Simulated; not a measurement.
All-electron atom: the praseodymium ion Pr4+ in [Kr] 4d10 4f1 5s2 5p5 5f1 (not the ground configuration).

All-electron calculation, scalar-relativistic Kohn-Sham, BLYP, spin-unpolarised, spherical densities, point nucleus. Program: a radial shooting solver on a logarithmic mesh with Libxc functionals.

Energy parts (eV):
part                      energy
total                 -251258.96
kinetic                266896.99
electron-nucleus      -606484.26
Hartree                 94162.57
exchange-correlation    -5834.25

Orbitals (lengths in bohr, moments of r in powers of bohr; <r^-3> diverges for s and p1/2):
orbital  occ.  eigenvalue (eV)  <r^-3>
1s          2        -41880.57       -
2s          2        -6786.867       -
2p          6        -6078.832    8484
3s          2        -1511.527       -
3p          6        -1287.344    1712
3d         10        -972.5033   234.2
4s          2        -346.6753       -
4p          6        -273.0020   376.1
4d         10        -167.4945   42.85
4f          1         -54.7652   5.645
5s          2         -86.2537       -
5p          5         -66.1184   66.29
5d          0         -39.6514   5.609
5f          1         -18.9852  0.5019
6s          0         -32.6063       -

The highest occupied level is 5f at -18.985 eV. The configuration is held as typed, so some empty levels lie below it. The density falls to 0.001 e/bohr^3 at r = 4.24 bohr.

Cost: the calculation behind this took 0.14 s (wall time) on one thread of Arm Neoverse V2. The host was shared, so the time is rough.
